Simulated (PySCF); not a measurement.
**Ionisation energy of Rn⁴⁷⁺ by level of theory**

Rn⁴⁷⁺ [Kr] 4d3 (4F) → Rn⁴⁸⁺ [Kr] 4d2 (3F), as a difference of total energies. All numbers are calculated (PySCF 2.14, scalar relativity by spin-free X2C-1e, in an uncontracted even-tempered set (18 s from 5.6 bohr⁻², ratio 2.5; 14 p from 7.3 bohr⁻², ratio 2.5; 8 d from 7.3 bohr⁻², ratio 2.5; 4 f from 32 bohr⁻², ratio 2.7; 3 g from 47 bohr⁻², ratio 2.7)). Correlated levels: outer shells: [Ar] 3d10 frozen; virtual orbitals above 40 to 60 times the deepest correlated orbital energy dropped. The calculations carry no spin-orbit coupling.

```csv
method,ionisation energy (eV)
UHF,2516.0
LDA,2517.4
PBE,2517.6
PBE0,2517.6
r2SCAN,2518.1
MP2 (outer shells),2515.9
SCS-MP2 (outer shells),2515.8
```

Spin-orbit coupling is strong in these open shells (close to jj coupling). The scalar numbers leave it out and a first-order estimate fails, so it can dominate the gap to the real levels.

Breit and QED terms and the two-electron picture change are absent.

For comparison: 2535 ± 4 eV (theoretical estimate listed by NIST; NIST Atomic Spectra Database, ionization energies).
